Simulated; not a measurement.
Consider the ligand exchange at a Ga–C bond: `[CH3][GaH2]` + `B1CN1` → `[GaH2][N]1BC1` + CH₄.

Gas-phase electronic energies from the program, PBE0-D4/def2-TZVP geometries. CCSD(T)/CBS adds triple-zeta CCSD(T) − MP2 to the extrapolated MP2 energy (def2 sets, frozen cores). This one scheme is used for every species. Functionals use def2-TZVPP. For Ga outer-core shells are correlated without core-valence functions, which leaves a few kJ/mol of doubt a bond. Scalar relativity is left out up to krypton.

CCSD(T)/CBS gives -86.7 kJ/mol.

Task: Another level gave -85.6 kJ/mol. Which?
A. BLYP/def2-TZVPP
B. PBE0/def2-TZVPP
C. LDA (SPW92)/def2-TZVPP
D. BHLYP-D4/def2-TZVPP

Result: A. BLYP -85.6, PBE0 -79.3, BHLYP-D4 -92.2, LDA (SPW92) -74.9 kJ/mol.

Largest T1 diagnostic among the species: 0.014.

At CCSD(T), def2-SVP lies −7.9 kJ/mol from the extrapolated value and def2-TZVPP −3.3 kJ/mol. Leaving LDA and LC-ωPBE aside and taking each functional with its dispersion term where it has one, the values, not all of them listed here, spread over 10.7 kJ/mol, from BHLYP-D4 to PBE-D4. LDA lies +3.9 kJ/mol from PBE without D4. The D4 term adds −4.2 kJ/mol with B3LYP and −2.4 kJ/mol with PBE0; it sums over pairs of atoms, weighted by their polarisabilities, and B3LYP, whose exchange is more repulsive, gets the larger term.

B3LYP here is the variant with VWN-RPA as its local correlation; programs differ in this.

CCSD(T)/CBS has its own doubt, a few kJ/mol and more with outer-core shells, so smaller differences from it don't rank the levels.

Wall-clock times of runs on species here (5 to 9 atoms): CCSD(T)/def2-SVP single point (4 runs), 0.2 to 7.5 s each; PBE0-D4/def2-TZVPP single point (4 runs), 0.25 to 4.2 s each; PBE0-D4/def2-TZVP relaxation (4 runs), 0.85 to 68 s each; PBE0-D4/def2-TZVP vibrational analysis (4 runs), 1.7 s to 3.1 min each. They ran on 2 threads of Arm Neoverse V1 or Intel Xeon Platinum 8581C (where recorded). Some hosts were shared with other jobs. The program was a development build.
